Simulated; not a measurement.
C$_{2}$H$_{7}$FSi$_{2}$, SMILES `F[Si]1([SiH3])CC1`. The species carries charge 0 and has multiplicity 1.

Z-matrix (Å, degrees):
```
Si
Si 1 2.319
C 1 1.835 2 123.1
F 1 1.604 2 112.7 3 -149.5
C 1 1.835 2 123.1 3 61.0
H 2 1.487 1 106.5 3 -30.5
H 2 1.486 1 111.1 3 -149.6
H 2 1.486 1 111.1 3 88.7
H 3 1.085 1 120.8 2 0.6
H 3 1.086 1 118.6 2 -145.7
H 5 1.085 1 120.8 2 -0.6
H 5 1.086 1 118.6 2 145.8
```

Task: What are the harmonic wavenumbers in cm⁻¹ at PBE0-D4/def2-TZVP (finite differences of forces, unscaled)? (Estimate.)

Result: The calculation gave: 102, 120, 135, 214, 235, 403, 506, 513, 607, 650, 708, 715, 838, 859, 916, 928, 944, 954, 1014, 1018, 1191, 1408, 1423, 2220, 2233, 2235, 3129, 3132, 3202, 3217.

Task: Is this a minimum?

Result: Yes, all 30 modes are real.

Task: Give the ideal-gas thermochemistry at 298.15 K and 1 bar (rigid rotor, harmonic oscillator; point group Cs, symmetry number 1).

Result: Zero-point energy 214.0 kJ/mol; H(298) − E = 236.5 kJ/mol; entropy 356.7 J/(mol·K), of which translation 167.0, rotation 114.7, vibration 75.0; G(298) − E = 130.2 kJ/mol.

Wall-clock times of runs on this molecule (12 atoms): PBE0-D4/def2-TZVP relaxation, 42 s; PBE0-D4/def2-TZVP vibrational analysis, 3.7 min. They ran on 4 threads of Arm Neoverse V1. The hosts were shared, so the times are rough. The program was a development build.
